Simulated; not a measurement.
Reactions of `BC1=C(S)C1`.

Isolated molecules relaxed with PBE0-D4/def2-TZVP; ΔE leaves out vibrations. CCSD(T)/CBS is the MP2 limit (def2-TZVPP, def2-QZVPP) plus CCSD(T) − MP2 in def2-TZVPP, frozen cores. This one scheme is used for every species, atoms too. Functionals use def2-TZVPP. Open shells (•) are unrestricted, without spin–orbit coupling. Spin–orbit coupling would lower the free atoms: a little for B, C, S. Each species was taken in one conformer, which may not be the lowest. Close contacts that the SMILES don't draw, and that count in the energies: Cl···B 2.09 Å in `BC(C)(C)Cl`.

| reaction | CCSD(T)/CBS(def2) (kcal/mol) |
| --- | --- |
| `BC1=C(S)C1` + `CNCN` → `BN(C)CN` + `SC1=CC1` | ? |
| `BC1=C(S)C1` → `BC1=C(C)S1` | -8.7 |
| `BC1=C(S)C1` + `C[SiH2]N[SiH3]` → `BN([SiH3])[SiH2]C` + `SC1=CC1` | -17.2 |
| `BC1=C(S)C1` + H₂ → `BC1=CC1` + H₂S | -12.1 |
| `BC1=C(S)C1` + `C[SiH](S)Cl` → `BS[SiH](C)Cl` + `SC1=CC1` | -8.6 |
| `BC1=C(S)C1` + `O[SiH](F)F` → `B[Si](O)(F)F` + `SC1=CC1` | ? |
| `BC1=C(S)C1` → B• + 3 C• + 5 H• + S• | ? |
| `BC1=C(S)C1` + `O[SiH2]S[SiH3]` → `BO[SiH2]S[SiH3]` + `SC1=CC1` | -18.5 |
| `BC1=C(S)C1` + H₂ → `SC1=CC1` + BH₃ | 10.5 |
| `BC1=C(S)C1` + `CC(C)Cl` → `BC(C)(C)Cl` + `SC1=CC1` | 9.9 |

**Question.** Fill in the missing values. (Estimate.)

**Answer.** The calculation gave: `BC1=C(S)C1` + `CNCN` → `BN(C)CN` + `SC1=CC1`: -24.0 kcal/mol; `BC1=C(S)C1` + `O[SiH](F)F` → `B[Si](O)(F)F` + `SC1=CC1`: +20.7 kcal/mol; `BC1=C(S)C1` → B• + 3 C• + 5 H• + S•: +923.7 kcal/mol.

Largest T1 diagnostic: 0.018, for `BC1=C(C)S1`.

Wall times of runs on species here (2 to 15 atoms): PBE0-D4/def2-TZVPP single point (19 runs), 0.05 to 6 s each on 2 to 4 threads, plus one NVIDIA H100 GPU for one of the runs; PBE0-D4/def2-TZVP vibrational analysis (15 runs), 0.15 s to 3.9 min each on 2 to 4 threads, plus one NVIDIA H100 GPU for one of the runs. They ran on various AMD EPYC, Arm Neoverse and Intel Xeon processors (where recorded). Some hosts and some GPUs were shared with other jobs. The program was a development build.
